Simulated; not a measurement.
`[Cl][Mg-]1[O]C=CC=[O+]1`, 10 atoms. Charge 0, multiplicity 1. Correlated methods include outer-core shells of Mg, which these sets cover unevenly. All runs use 4 threads of an Arm Neoverse V1 on a shared host. Correlated methods freeze the cores.

Q: Give the basis size and wall time and peak host memory of each of these runs. RKS ωB97M-V/def2-QZVPP energy; RKS r2SCAN-D4/def2-TZVPP energy and forces; RKS PBE0-D4/def2-QZVPP energy; RKS BLYP-D4/def2-TZVPP energy; direct RPA on PBE orbitals/def2-TZVPP energy; RKS B97M-V/def2-TZVPP energy; RHF-CCSD(T)/def2-TZVPP energy; RKS PBE0-D4/def2-SVP energy; RHF-MP2/def2-QZVPP energy; RKS ωB97M-V/def2-SVP energy; RKS PBE0-D4/def2-TZVP relaxation (6 steps); RHF-CCSD(T)/def2-SVP energy. (Estimate.)

A: Computed: Other jobs shared the machine, so times are rough.

| level | job | functions | wall time | peak host memory (GiB) |
| --- | --- | --- | --- | --- |
| RKS PBE0-D4/def2-SVP | energy | 121 | 1.9 s | 0.27 |
| RKS BLYP-D4/def2-TZVPP | energy | 271 | 4 s | 0.41 |
| RKS ωB97M-V/def2-SVP | energy | 121 | 8.5 s | 0.42 |
| RKS r2SCAN-D4/def2-TZVPP | energy and forces | 271 | 9 s | 0.44 |
| direct RPA on PBE orbitals/def2-TZVPP | energy | 271 | 10 s | 0.76 |
| RKS PBE0-D4/def2-QZVPP | energy | 508 | 15 s | 2.2 |
| RKS B97M-V/def2-TZVPP | energy | 271 | 17 s | 0.52 |
| RHF-CCSD(T)/def2-SVP | energy | 121 | 20 s | 0.79 |
| RKS ωB97M-V/def2-QZVPP | energy | 508 | 34 s | 2.6 |
| RHF-MP2/def2-QZVPP | energy | 508 | 38 s | 3.5 |
| RKS PBE0-D4/def2-TZVP | relaxation (6 steps) | 242 | 45 s | 0.79 |
| RHF-CCSD(T)/def2-TZVPP | energy | 271 | 9.9 min | 8.1 |
